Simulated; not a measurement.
Reactions of CH$_{7}$ClSi$_{3}$ (`[SiH3]C1(Cl)[SiH2][SiH2]1`).

Computed with an electronic-structure code on PBE0-D4/def2-TZVP structures; ΔE is electronic, products minus reactants. CCSD(T)/CBS is the MP2 limit (def2-TZVPP, def2-QZVPP) plus CCSD(T) − MP2 in def2-TZVPP, frozen cores. DFT in def2-TZVPP. B3LYP here is the variant with VWN-RPA as its local correlation; programs differ in this. def2 core potentials past Kr. For Mg, Sn outer-core shells are correlated without core-valence functions, which leaves a few kJ/mol of doubt a bond. Each species was taken in one conformer, which may not be the lowest. Close contacts that the SMILES don't draw, and that count in the energies: H···Si 1.61 Å in `[SiH3]C1(Cl)[SiH2][SiH2]1`; H···Si 1.61 Å in `ClC1[SiH2][SiH2]1`.

```csv
reaction,B2PLYP (kcal/mol),ωB97X-V (kcal/mol),B3LYP-D4 (kcal/mol),CCSD(T)/CBS(def2) (kcal/mol)
`[SiH3]C1(Cl)[SiH2][SiH2]1` + `OC[SiH2]O` → `OC[SiH](O)[SiH3]` + `ClC1[SiH2][SiH2]1`,4.8,4.5,4.7,6.1
`[SiH3]C1(Cl)[SiH2][SiH2]1` + `OBOCF` → `FCOBO[SiH3]` + `ClC1[SiH2][SiH2]1`,-18.1,-16.6,-16.6,-15.9
`[SiH3]C1(Cl)[SiH2][SiH2]1` + `NCS` → `[SiH3]NCS` + `ClC1[SiH2][SiH2]1`,-9.2,-8.1,-8.6,-7.1
`[SiH3]C1(Cl)[SiH2][SiH2]1` + `C[SiH2][AlH][OH]` → `C[SiH2][AlH][O][SiH3]` + `ClC1[SiH2][SiH2]1`,-23.3,-21.9,-22.2,-21.0
`[SiH3]C1(Cl)[SiH2][SiH2]1` + `[OH][Sn][Cl]` → `[SiH3][O][Sn][Cl]` + `ClC1[SiH2][SiH2]1`,-24.2,-22.9,-23.2,-22.1
`[SiH3]C1(Cl)[SiH2][SiH2]1` + `C[O][Mg][OH]` → `C[O][Mg][O][SiH3]` + `ClC1[SiH2][SiH2]1`,-27.1,-25.1,-24.9,-25.2
```

Largest T1 diagnostic: 0.017, for `[OH][Sn][Cl]`.

Wall-clock times of runs on species here (4 to 14 atoms): PBE0-D4/def2-TZVPP single point (14 runs), 0.75 to 5.5 s each on 2 to 4 threads; CCSD(T)/def2-TZVPP single point (14 runs), 2.1 s to 7.1 min each on 2 to 4 threads, plus one NVIDIA H100 GPU for one of the runs. They ran on various AMD EPYC, Arm Neoverse and Intel Xeon processors (where recorded). Some hosts and some GPUs were shared, so the times are rough. The program was a development build.
